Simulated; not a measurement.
`F[SiH2]C(F)[SiH3]` + `SC1CO1` → `[SiH3]SC1CO1` + `FC[SiH2]F`  (ligand exchange at the Si–C bond)

Program: an electronic-structure code. Geometries: PBE0-D4/def2-TZVP. ΔE: electronic, gas phase. CCSD(T)/CBS is the MP2 limit (def2-TZVPP, def2-QZVPP) plus CCSD(T) − MP2 in def2-TZVPP, frozen cores. DFT in def2-TZVPP. Each species was taken in one conformer, which may not be the lowest.

```
             level  ΔE (kJ/mol)  difference from CCSD(T)/CBS
           ωB97M-V        -68.3                          2.7
               PBE        -70.2                          0.8
            r2SCAN        -71.6                         -0.6
              PBE0        -73.3                         -2.3
     HF/def2-TZVPP        -76.0                         -5.0
    MP2/def2-TZVPP        -75.4                         -4.4
SCS-MP2/def2-TZVPP        -72.9                         -1.9
CCSD(T)/def2-TZVPP        -69.3                          1.7
     HF/def2-QZVPP        -76.1                         -5.1
    CCSD/CBS(def2)        -71.1                         -0.1
       CCSD(T)/CBS        -71.0                            0
```

Largest T1 diagnostic among the species: 0.012.

From PBE to PBE0 (25 % exact exchange), in def2-TZVPP and without D4, ΔE moves by −3.1 kJ/mol.

CCSD(T)/CBS has its own doubt, a few kJ/mol and more with outer-core shells, so smaller differences from it don't rank the levels.

Wall times of runs on species here (8 to 11 atoms): PBE0-D4/def2-TZVPP single point (4 runs), 1.1 to 3.3 s each on 2 to 4 threads; PBE0-D4/def2-TZVP vibrational analysis (2 runs), 99 s to 1.7 min each on 2 threads. They ran on AMD EPYC 9R45 or Arm Neoverse V1. The hosts were shared, and the program was a development build.
